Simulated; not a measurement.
Born–Oppenheimer molecular dynamics of CH3BFO (7 atoms, charge 0, multiplicity 2). It starts from a relaxed structure.

All numbers below come from UKS PBE-D4/6-31G* in the program.

- ensemble: NVE (Milne-controlled integrator)
- time step: 0.5 fs
- steps asked: 150
- starting velocities drawn for: 500 K
- masses: H 10 u
- seed: 230227

First frame:

```xyz
7
Properties=species:S:1:pos:R:3
C -0.704 0.322 0.437
O 0.065 -0.557 -0.394
B 1.373 -0.311 -0.633
F 2.073 -1.141 -1.405
H -1.104 -0.258 1.285
H -0.095 1.159 0.818
H -1.546 0.718 -0.155
```

(1) What does the run give?

(2) What happens to the structure?

(3) How do temperature and energy run in time?

## Answers

(1) All steps were run.

```json
{"steps done": "150", "time covered": "75 fs", "mean temperature over the second half": "209 K", "spread of the potential energy over the second half": "3.5 meV per atom", "mean potential energy of the second half above the start": "26.8 meV per atom"}
```

The conserved energy stayed within 0.00057 meV per atom of its start (net change 0 meV per atom), so the integration is sound. A run of 0.075 ps of so small a system gives no equilibrium averages.

(2) The same pairs are bonded in the first frame and the last. Pairs count as bonded within 1.25 times the sum of covalent radii (0.12 Å more for H–H). The details hang on the random start.

(3) 
```json
{"time (fs)": "0.0", "T (K)": "500", "potential energy less start (eV)": "0.000", "conserved less start (meV/atom)": "0.00"}
{"time (fs)": "2.5", "T (K)": "466", "potential energy less start (eV)": "0.022", "conserved less start (meV/atom)": "0.00"}
{"time (fs)": "5.0", "T (K)": "391", "potential energy less start (eV)": "0.071", "conserved less start (meV/atom)": "0.00"}
{"time (fs)": "7.5", "T (K)": "319", "potential energy less start (eV)": "0.117", "conserved less start (meV/atom)": "0.00"}
{"time (fs)": "10.0", "T (K)": "284", "potential energy less start (eV)": "0.140", "conserved less start (meV/atom)": "0.00"}
{"time (fs)": "12.5", "T (K)": "284", "potential energy less start (eV)": "0.140", "conserved less start (meV/atom)": "0.00"}
{"time (fs)": "15.0", "T (K)": "294", "potential energy less start (eV)": "0.133", "conserved less start (meV/atom)": "0.00"}
{"time (fs)": "17.5", "T (K)": "291", "potential energy less start (eV)": "0.135", "conserved less start (meV/atom)": "0.00"}
{"time (fs)": "20.0", "T (K)": "270", "potential energy less start (eV)": "0.149", "conserved less start (meV/atom)": "0.00"}
{"time (fs)": "22.5", "T (K)": "254", "potential energy less start (eV)": "0.159", "conserved less start (meV/atom)": "0.00"}
{"time (fs)": "25.0", "T (K)": "261", "potential energy less start (eV)": "0.154", "conserved less start (meV/atom)": "0.00"}
{"time (fs)": "27.5", "T (K)": "281", "potential energy less start (eV)": "0.141", "conserved less start (meV/atom)": "0.00"}
{"time (fs)": "30.0", "T (K)": "283", "potential energy less start (eV)": "0.140", "conserved less start (meV/atom)": "0.00"}
{"time (fs)": "32.5", "T (K)": "258", "potential energy less start (eV)": "0.156", "conserved less start (meV/atom)": "0.00"}
{"time (fs)": "35.0", "T (K)": "229", "potential energy less start (eV)": "0.175", "conserved less start (meV/atom)": "0.00"}
{"time (fs)": "37.5", "T (K)": "216", "potential energy less start (eV)": "0.183", "conserved less start (meV/atom)": "0.00"}
{"time (fs)": "40.0", "T (K)": "216", "potential energy less start (eV)": "0.184", "conserved less start (meV/atom)": "0.00"}
{"time (fs)": "42.5", "T (K)": "210", "potential energy less start (eV)": "0.187", "conserved less start (meV/atom)": "0.00"}
{"time (fs)": "45.0", "T (K)": "191", "potential energy less start (eV)": "0.199", "conserved less start (meV/atom)": "0.00"}
{"time (fs)": "47.5", "T (K)": "165", "potential energy less start (eV)": "0.216", "conserved less start (meV/atom)": "0.00"}
{"time (fs)": "50.0", "T (K)": "149", "potential energy less start (eV)": "0.227", "conserved less start (meV/atom)": "0.00"}
{"time (fs)": "52.5", "T (K)": "162", "potential energy less start (eV)": "0.218", "conserved less start (meV/atom)": "0.00"}
{"time (fs)": "55.0", "T (K)": "207", "potential energy less start (eV)": "0.190", "conserved less start (meV/atom)": "0.00"}
{"time (fs)": "57.5", "T (K)": "259", "potential energy less start (eV)": "0.156", "conserved less start (meV/atom)": "0.00"}
{"time (fs)": "60.0", "T (K)": "280", "potential energy less start (eV)": "0.142", "conserved less start (meV/atom)": "0.00"}
{"time (fs)": "62.5", "T (K)": "252", "potential energy less start (eV)": "0.160", "conserved less start (meV/atom)": "0.00"}
{"time (fs)": "65.0", "T (K)": "200", "potential energy less start (eV)": "0.194", "conserved less start (meV/atom)": "0.00"}
{"time (fs)": "67.5", "T (K)": "173", "potential energy less start (eV)": "0.211", "conserved less start (meV/atom)": "0.00"}
{"time (fs)": "70.0", "T (K)": "193", "potential energy less start (eV)": "0.198", "conserved less start (meV/atom)": "0.00"}
{"time (fs)": "72.5", "T (K)": "237", "potential energy less start (eV)": "0.170", "conserved less start (meV/atom)": "0.00"}
{"time (fs)": "75.0", "T (K)": "262", "potential energy less start (eV)": "0.154", "conserved less start (meV/atom)": "0.00"}
```

The run took 4.7 min on 1 thread of Arm Neoverse V2, on a shared host, peak memory 0.1 GiB.
